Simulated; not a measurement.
Results of a calculation; reference values are marked as such.
All-electron atom: the curium ion Cm4+ in [Xe] 4f14 5d10 5f6.25 6s1.75 6p6 (fractional occupations, a model configuration). Code: a radial shooting solver on a logarithmic mesh with Libxc functionals. Model: Dirac Kohn-Sham, RPBE, spin-unpolarised, spherical densities, point nucleus; open shells are shared between the two j in proportion to 2j + 1.

Unscreened Slater integrals over Kohn-Sham orbitals (hartree). Large and small components are both included. Empty in this configuration: 6d3/2.

integral            value
F0(5f7/2,5f7/2)   0.77909
F2(5f7/2,5f7/2)   0.38979
F4(5f7/2,5f7/2)   0.25500
F6(5f7/2,5f7/2)   0.18733
F0(5f7/2,5f5/2)   0.78769
F2(5f7/2,5f5/2)   0.39412
F4(5f7/2,5f5/2)   0.25790
G2(5f7/2,5f5/2)   0.39358
G4(5f7/2,5f5/2)   0.25762
G6(5f7/2,5f5/2)   0.18930
F0(5f7/2,6p3/2)   0.61290
F2(5f7/2,6p3/2)   0.27025
G2(5f7/2,6p3/2)   0.16999
G4(5f7/2,6p3/2)   0.12765
F0(5f7/2,6p1/2)   0.67343
G4(5f7/2,6p1/2)   0.17044
F0(5f7/2,6d3/2)   0.49856
F2(5f7/2,6d3/2)   0.17981
G3(5f7/2,6d3/2)  0.079207
G5(5f7/2,6d3/2)  0.060638
F0(5f5/2,5f5/2)   0.79659
F2(5f5/2,5f5/2)   0.39884
F4(5f5/2,5f5/2)   0.26114
F0(5f5/2,6p3/2)   0.61647
F2(5f5/2,6p3/2)   0.26789
G2(5f5/2,6p3/2)   0.16351
G4(5f5/2,6p3/2)   0.12354
F0(5f5/2,6p1/2)   0.67831
G2(5f5/2,6p1/2)   0.22771
F0(5f5/2,6d3/2)   0.50043
F2(5f5/2,6d3/2)   0.17677
G1(5f5/2,6d3/2)  0.095537
G3(5f5/2,6d3/2)  0.075342
F0(6p3/2,6p3/2)   0.54073
F2(6p3/2,6p3/2)   0.29796
F0(6p3/2,6p1/2)   0.57378
G2(6p3/2,6p1/2)   0.29475
F0(6p3/2,6d3/2)   0.46225
F2(6p3/2,6d3/2)   0.23709
G1(6p3/2,6d3/2)   0.27855
G3(6p3/2,6d3/2)   0.17589
F0(6p1/2,6p1/2)   0.61735
F0(6p1/2,6d3/2)   0.47951
G1(6p1/2,6d3/2)   0.22294
F0(6d3/2,6d3/2)   0.41425
F2(6d3/2,6d3/2)   0.22516

Timing: the run behind this took 0.31 s (wall time) on one thread (processor not recorded).
